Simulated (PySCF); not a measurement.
TiH4SO3

The system: TiH4SO3, a small molecule; neutral, singlet. The structure, one conformer, was relaxed in the gas phase by PBE0-D3(BJ)/def2-SVP. No frequency run checks that it is a minimum.

SMILES: [OH][Ti]([OH])([OH])[SH]

```csv
atom,x (Å),y (Å),z (Å)
O1,1.056,0.021,-1.582
Ti2,0.077,-0.025,-0.114
O3,0.844,-1.021,1.137
O4,-1.571,-0.617,-0.386
S5,0.006,2.189,0.565
H6,0.852,0.044,-2.522
H7,1.765,-1.195,1.354
H8,-2.077,-1.328,0.017
H9,-0.909,1.909,1.523
```

Shieldings: GIAO PBE0/pcSseg-2. Shifts are against computed references at the same level: H TMS (σ 31.24 ppm). Core levels by delta-SCF with SCAN, pcX-2 on the ionised atom and pcseg-1 elsewhere, spin-free X2C (2p3/2 is the spin-free 2p value less a third of a first-order spin-orbit splitting); from the vacuum level, for chosen atoms.

Q: Give the shieldings and core levels atom by atom.

A: 
```tsv
atoms	bonded to	σ (ppm)	δ (ppm)	core level (eV)
O1	1 Ti + 1 H	-20.2	-	1s 538.10
Ti2	3 O + 1 S	-405.2	-	-
O3	1 Ti + 1 H	-1.4	-	1s 537.91
O4	1 Ti + 1 H	-12.1	-	1s 538.01
S5	1 Ti + 1 H	375.3	-	2p3/2 168.30
H6	1 O	23.68	7.56	-
H7	1 O	24.39	6.86	-
H8	1 O	23.90	7.34	-
H9	1 S	28.02	3.22	-
```

Values are those of this one static structure; atoms that internal rotation interchanges would show their mean in an NMR spectrum.

Q: By CAM-B3LYP/def2-SVPD (TDDFT singlets, Tamm-Dancoff triplets, ionisation by delta-SCF), where does absorption start, and what does vertical ionisation take?

A: The lowest singlet lies at 3.96 eV (f 0.001), the strongest of the first 6 at 4.36 eV (f 0.024), the lowest triplet at 3.87 eV; vertical ionisation takes 9.26 eV.

The 3 runs behind this took 2.3 min in all, one thread each of Arm Neoverse V1 on a shared host, launched as `OMP_NUM_THREADS=1 python cluster_run.py task.json out`.
